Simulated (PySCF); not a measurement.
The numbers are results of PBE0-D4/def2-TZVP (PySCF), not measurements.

```python
import json, numpy as np
from pyscf import gto, dft
from fastk import lowrank_exchange
atoms = """
C      0.594145    -1.016940    -0.506664
Si     1.026596     0.682506    -0.137887
Si    -1.116543     1.328601    -0.622885
C     -0.617501    -0.529564    -0.122993
H      0.952372    -2.036817    -0.528040
H      2.050264     0.802873     0.951380
H     -1.374358     1.828640     0.798787
H     -1.358298    -1.121479     0.418129
"""
def scf(charge, spin, dm0=None):
    mol = gto.M(atom=atoms, basis='def2-tzvp', ecp={}, charge=charge, spin=spin, verbose=4, max_memory=3780)
    mf = dft.KS(mol, xc='pbe0').density_fit(auxbasis="def2-universal-jkfit")
    mf.disp = 'd4'
    mf.grids.level = 3
    mf.conv_tol = 1e-8
    mf.max_cycle = 60
    mf.kernel(dm0)
    if not mf.converged:
        mf = mf.newton().run(mf.mo_coeff, mf.mo_occ).undo_soscf()
    return mf
mf = scf(0, 0)
lowrank_exchange(mf)  # same exchange matrices as the stock routine, built faster for response steps
e, occ = np.ravel(mf.mo_energy), np.ravel(mf.mo_occ)
ev = 27.211386245988
occupied, empty = np.sort(e[occ > 0]) * ev, np.sort(e[occ == 0]) * ev
print("highest occupied levels (eV):", np.round(occupied[-6:], 3))
print("lowest empty levels (eV):", np.round(empty[:6], 3))
res = dict(converged=bool(mf.converged), energy=mf.e_tot, dispersion=float(mf.get_dispersion()) if mf.do_disp() else 0.0, nlc=bool(mf.do_nlc()), nao=mf.mol.nao, cycles=mf.cycles,
           occupied=occupied[-8:].tolist(), empty=empty[:8].tolist(), dipole=mf.dip_moment().tolist(), s2=float(mf.spin_square()[0]),
           mulliken=mf.mulliken_pop(verbose=3)[1].tolist(), meta_lowdin=mf.mulliken_meta(verbose=3)[1].tolist())
mf.grids = dft.gen_grid.Grids(mf.mol).set(level=1).build()  # coarser grid for the response steps
for singlet, n in ((True, 6), (False, 3)):
    td = mf.TDA(); td.singlet = singlet; td.nstates = n; td.conv_tol = 1e-4; td.kernel(); td.analyze(verbose=3)
    res["singlets" if singlet else "triplets"] = dict(e=(td.e * ev).tolist(), converged=np.ravel(td.converged).tolist(), f=td.oscillator_strength().tolist() if singlet else None)
dm = mf.make_rdm1()
res["vertical"] = []
for charge, spin in [(1, 1)]:
    ion = scf(charge, spin, np.array([dm / 2, dm / 2]) if dm.ndim == 2 else dm.sum(0))
    res["vertical"].append(dict(charge=charge, spin=spin, energy=ion.e_tot, converged=bool(ion.converged), s2=float(ion.spin_square()[0]), homo=float(np.ravel(ion.mo_energy)[np.ravel(ion.mo_occ) > 0].max() * ev)))
json.dump(res, open("result.json", "w"))
```

Output (fastk is a local helper that only speeds up exchange builds; the second block of atomic charges is the meta-Löwdin one):

```
nuclear repulsion = 181.661373709002
number of shells = 64
number of NR pGTOs = 250
number of NR cGTOs = 160
basis = def2-tzvp
ecp = {}

******** <class 'pyscf.df.df_jk.DFRKS'> ********
method = DFRKS
initial guess = minao
damping factor = 0
level_shift factor = 0
DIIS = <class 'pyscf.scf.diis.CDIIS'>
diis_start_cycle = 1
diis_space = 8
diis_damp = 0
SCF conv_tol = 1e-08
SCF conv_tol_grad = None
SCF max_cycles = 60
direct_scf = False
XC library pyscf.dft.libxc version 7.1.2
    S. Lehtola, C. Steigemann, M. J. T. Oliveira, and M. A. L. Marques,  SoftwareX 7, 1–5 (2018)
XC functionals = pbe0
    C. Adamo and V. Barone,  J. Chem. Phys. 110, 6158 (1999)
    M. Ernzerhof and G. E. Scuseria,  J. Chem. Phys. 110, 5029 (1999)
radial grids:
    Treutler-Ahlrichs [JCP 102, 346 (1995); DOI:10.1063/1.469408] (M4) radial grids

becke partition: Becke, JCP 88, 2547 (1988); DOI:10.1063/1.454033
grids dens level: 3
symmetrized grids: False
small_rho_cutoff = 0
Initial guess from minao.
tot grids = 105832
******** <class 'pyscf.df.df.DF'> ********
auxbasis = def2-universal-jkfit
Calc dispersion correction with DFTD4.
Parameters: xc=pbe0, atm=True
init E= -657.611631893732
  HOMO = -0.239647992241224  LUMO = -0.107562958004378  gap/eV = 3.59422
cycle= 1 E= -657.167434048835  delta_E= 0.444  |g|= 0.346  |ddm|= 2.23
  HOMO = -0.197502603374737  LUMO = -0.0643041233708956  gap/eV = 3.62452
cycle= 2 E= -657.117987987909  delta_E= 0.0494  |g|= 0.517  |ddm|= 0.704
  HOMO = -0.221031390315595  LUMO = -0.0696207278974832  gap/eV = 4.12009
cycle= 3 E= -657.198189469212  delta_E= -0.0802  |g|= 0.0761  |ddm|= 0.497
  HOMO = -0.228520518157648  LUMO = -0.0702295479397215  gap/eV = 4.30732
cycle= 4 E= -657.20017425179  delta_E= -0.00198  |g|= 0.0235  |ddm|= 0.113
  HOMO = -0.224864629106573  LUMO = -0.0701935633507773  gap/eV = 4.20881
cycle= 5 E= -657.200367055365  delta_E= -0.000193  |g|= 0.00918  |ddm|= 0.0386
  HOMO = -0.225720738121222  LUMO = -0.0696623103172982  gap/eV = 4.24657
cycle= 6 E= -657.200389267766  delta_E= -2.22e-05  |g|= 0.00467  |ddm|= 0.0135
  HOMO = -0.225690453689165  LUMO = -0.0697987926690971  gap/eV = 4.24203
cycle= 7 E= -657.200395329973  delta_E= -6.06e-06  |g|= 0.00058  |ddm|= 0.00358
  HOMO = -0.225662470954212  LUMO = -0.0698193046893074  gap/eV = 4.24071
cycle= 8 E= -657.200395440256  delta_E= -1.1e-07  |g|= 0.000263  |ddm|= 0.000879
  HOMO = -0.225661994729695  LUMO = -0.06979961940743  gap/eV = 4.24123
cycle= 9 E= -657.200395468249  delta_E= -2.8e-08  |g|= 5.24e-05  |ddm|= 0.000435
  HOMO = -0.225665944235743  LUMO = -0.0698070080511073  gap/eV = 4.24114
cycle= 10 E= -657.200395469487  delta_E= -1.24e-09  |g|= 1.93e-05  |ddm|= 9.97e-05
  HOMO = -0.225664621826532  LUMO = -0.069804142854661  gap/eV = 4.24118
Extra cycle  E= -657.200395469533  delta_E= -4.66e-11  |g|= 2.02e-05  |ddm|= 4.71e-05
converged SCF energy = -657.200395469533
highest occupied levels (eV): [-12.624  -9.952  -9.666  -8.243  -7.575  -6.141]
lowest empty levels (eV): [-1.899 -0.988 -0.171  0.477  1.518  1.726]
Calc dispersion correction with DFTD4.
Parameters: xc=pbe0, atm=True
Dipole moment(X, Y, Z, Debye):  1.57165, -1.69903,  0.87982
 ** Mulliken atomic charges  **
charge of    0C =     -0.21451
charge of    1Si =      0.17860
charge of    2Si =     -0.08186
charge of    3C =     -0.13878
charge of    4H =      0.15058
charge of    5H =     -0.00008
charge of    6H =     -0.03644
charge of    7H =      0.14248
 ** Mulliken atomic charges  **
charge of    0C =     -0.34700
charge of    1Si =      0.49416
charge of    2Si =     -0.00983
charge of    3C =     -0.26575
charge of    4H =      0.14802
charge of    5H =     -0.06726
charge of    6H =     -0.09768
charge of    7H =      0.14534
tot grids = 33072

******** <class 'pyscf.tdscf.rks.TDA'> for <class 'pyscf.df.df_jk.DFRKS'> ********
nstates = 6 singlet
deg_eia_thresh = 1.000e-03
wfnsym = None
conv_tol = 0.0001
eigh lindep = 1e-12
eigh level_shift = 0
eigh max_cycle = 100

Excitation energies (eV)
[3.1492597  4.20887664 4.65931811 5.13947396 5.18732197 5.28848578]

** Singlet excitation energies and oscillator strengths **
Excited State   1:      3.14926 eV    393.69 nm  f=0.0102
Excited State   2:      4.20888 eV    294.58 nm  f=0.0568
Excited State   3:      4.65932 eV    266.10 nm  f=0.0282
Excited State   4:      5.13947 eV    241.24 nm  f=0.0603
Excited State   5:      5.18732 eV    239.01 nm  f=0.0701
Excited State   6:      5.28849 eV    234.44 nm  f=0.0261

******** <class 'pyscf.tdscf.rks.TDA'> for <class 'pyscf.df.df_jk.DFRKS'> ********
nstates = 3 triplet
deg_eia_thresh = 1.000e-03
wfnsym = None
conv_tol = 0.0001
eigh lindep = 1e-12
eigh level_shift = 0
eigh max_cycle = 100

Excitation energies (eV)
[2.5200923  3.23618274 3.48583788]

** Triplet excitation energies and oscillator strengths **
Excited State   1:      2.52009 eV    491.98 nm  f=0.0000
Excited State   2:      3.23618 eV    383.12 nm  f=0.0000
Excited State   3:      3.48584 eV    355.68 nm  f=0.0000

nuclear repulsion = 181.661373709002
number of shells = 64
number of NR pGTOs = 250
number of NR cGTOs = 160
basis = def2-tzvp
ecp = {}

******** <class 'pyscf.df.df_jk.DFUKS'> ********
method = DFUKS
initial guess = minao
damping factor = 0
level_shift factor = 0
DIIS = <class 'pyscf.scf.diis.CDIIS'>
diis_start_cycle = 1
diis_space = 8
diis_damp = 0
SCF conv_tol = 1e-08
SCF conv_tol_grad = None
SCF max_cycles = 60
direct_scf = False
number electrons alpha = 22  beta = 21
XC library pyscf.dft.libxc version 7.1.2
    S. Lehtola, C. Steigemann, M. J. T. Oliveira, and M. A. L. Marques,  SoftwareX 7, 1–5 (2018)
XC functionals = pbe0
    C. Adamo and V. Barone,  J. Chem. Phys. 110, 6158 (1999)
    M. Ernzerhof and G. E. Scuseria,  J. Chem. Phys. 110, 5029 (1999)
radial grids:
    Treutler-Ahlrichs [JCP 102, 346 (1995); DOI:10.1063/1.469408] (M4) radial grids

becke partition: Becke, JCP 88, 2547 (1988); DOI:10.1063/1.454033
grids dens level: 3
symmetrized grids: False
small_rho_cutoff = 0
tot grids = 105832
******** <class 'pyscf.df.df.DF'> ********
auxbasis = def2-universal-jkfit
Calc dispersion correction with DFTD4.
Parameters: xc=pbe0, atm=True
init E= -657.199458861637
  alpha nocc = 22  HOMO = -0.225666153833266  LUMO = -0.0698074768902508
  beta  nocc = 21  HOMO = -0.278377998069704  LUMO = -0.225666153833266

WARN: HOMO -0.225666153833266 >= LUMO -0.225666153833266

cycle= 1 E= -656.871824418049  delta_E= 0.328  |g|= 0.173  |ddm|= 0.694
  alpha nocc = 22  HOMO = -0.511560135215547  LUMO = -0.278207613625479
  beta  nocc = 21  HOMO = -0.512088809575213  LUMO = -0.428355387611553
  HOMO = -0.511560135216  LUMO = -0.428355387612  gap/eV = 2.26412
cycle= 2 E= -656.877162398387  delta_E= -0.00534  |g|= 0.189  |ddm|= 0.556
  alpha nocc = 22  HOMO = -0.487445742771273  LUMO = -0.267497451135164
  beta  nocc = 21  HOMO = -0.489157188050683  LUMO = -0.375266066173289
  HOMO = -0.487445742771  LUMO = -0.375266066173  gap/eV = 3.05256
cycle= 3 E= -656.90365568909  delta_E= -0.0265  |g|= 0.0518  |ddm|= 0.248
  alpha nocc = 22  HOMO = -0.482099746301684  LUMO = -0.258648198215699
  beta  nocc = 21  HOMO = -0.484717415077063  LUMO = -0.366319586254114
  HOMO = -0.482099746302  LUMO = -0.366319586254  gap/eV = 3.15054
cycle= 4 E= -656.904914318742  delta_E= -0.00126  |g|= 0.0249  |ddm|= 0.0538
  alpha nocc = 22  HOMO = -0.481004560594112  LUMO = -0.257498558672701
  beta  nocc = 21  HOMO = -0.482641408029  LUMO = -0.361824653976715
  HOMO = -0.481004560594  LUMO = -0.361824653977  gap/eV = 3.24305
cycle= 5 E= -656.905296172937  delta_E= -0.000382  |g|= 0.00732  |ddm|= 0.0234
  alpha nocc = 22  HOMO = -0.481726554814031  LUMO = -0.258085741560553
  beta  nocc = 21  HOMO = -0.483682344427567  LUMO = -0.360939342736327
  HOMO = -0.481726554814  LUMO = -0.360939342736  gap/eV = 3.28679
cycle= 6 E= -656.905342304452  delta_E= -4.61e-05  |g|= 0.00302  |ddm|= 0.00995
  alpha nocc = 22  HOMO = -0.481764019637676  LUMO = -0.2578324324503
  beta  nocc = 21  HOMO = -0.483503812835572  LUMO = -0.360567926107144
  HOMO = -0.481764019638  LUMO = -0.360567926107  gap/eV = 3.29791
cycle= 7 E= -656.905355740801  delta_E= -1.34e-05  |g|= 0.00102  |ddm|= 0.00613
  alpha nocc = 22  HOMO = -0.481851471451802  LUMO = -0.257986175220985
  beta  nocc = 21  HOMO = -0.483688522513622  LUMO = -0.360459310416729
  HOMO = -0.481851471452  LUMO = -0.360459310417  gap/eV = 3.30325
cycle= 8 E= -656.905358594872  delta_E= -2.85e-06  |g|= 0.000677  |ddm|= 0.00314
  alpha nocc = 22  HOMO = -0.481826223933233  LUMO = -0.257968249362822
  beta  nocc = 21  HOMO = -0.483691372559299  LUMO = -0.360436020098511
  HOMO = -0.481826223933  LUMO = -0.360436020099  gap/eV = 3.30320
cycle= 9 E= -656.905359548728  delta_E= -9.54e-07  |g|= 0.000407  |ddm|= 0.00169
  alpha nocc = 22  HOMO = -0.48177802719501  LUMO = -0.257940801026937
  beta  nocc = 21  HOMO = -0.48365713349715  LUMO = -0.360415153666111
  HOMO = -0.481778027195  LUMO = -0.360415153666  gap/eV = 3.30245
cycle= 10 E= -656.90535994437  delta_E= -3.96e-07  |g|= 0.000205  |ddm|= 0.00127
  alpha nocc = 22  HOMO = -0.481779089455748  LUMO = -0.257965835358657
  beta  nocc = 21  HOMO = -0.483683007549778  LUMO = -0.360420890323706
  HOMO = -0.481779089456  LUMO = -0.360420890324  gap/eV = 3.30232
cycle= 11 E= -656.905360044099  delta_E= -9.97e-08  |g|= 6.85e-05  |ddm|= 0.000682
  alpha nocc = 22  HOMO = -0.481773288656947  LUMO = -0.257963783443785
  beta  nocc = 21  HOMO = -0.483682970197514  LUMO = -0.360422003695344
  HOMO = -0.481773288657  LUMO = -0.360422003695  gap/eV = 3.30214
cycle= 12 E= -656.905360059717  delta_E= -1.56e-08  |g|= 2.96e-05  |ddm|= 0.000267
  alpha nocc = 22  HOMO = -0.481768969603209  LUMO = -0.257963657467744
  beta  nocc = 21  HOMO = -0.483680067462565  LUMO = -0.360419325703571
  HOMO = -0.481768969603  LUMO = -0.360419325704  gap/eV = 3.30209
cycle= 13 E= -656.905360062896  delta_E= -3.18e-09  |g|= 1.54e-05  |ddm|= 0.000122
  alpha nocc = 22  HOMO = -0.481770449367511  LUMO = -0.257963081746471
  beta  nocc = 21  HOMO = -0.483682139586165  LUMO = -0.36042084092735
  HOMO = -0.481770449368  LUMO = -0.360420840927  gap/eV = 3.30209
Extra cycle  E= -656.905360063062  delta_E= -1.67e-10  |g|= 2.17e-05  |ddm|= 3.61e-05
converged SCF energy = -656.905360063062  <S^2> = 0.7633565  2S+1 = 2.0133122
```

Cost: roughly 80 core-seconds.
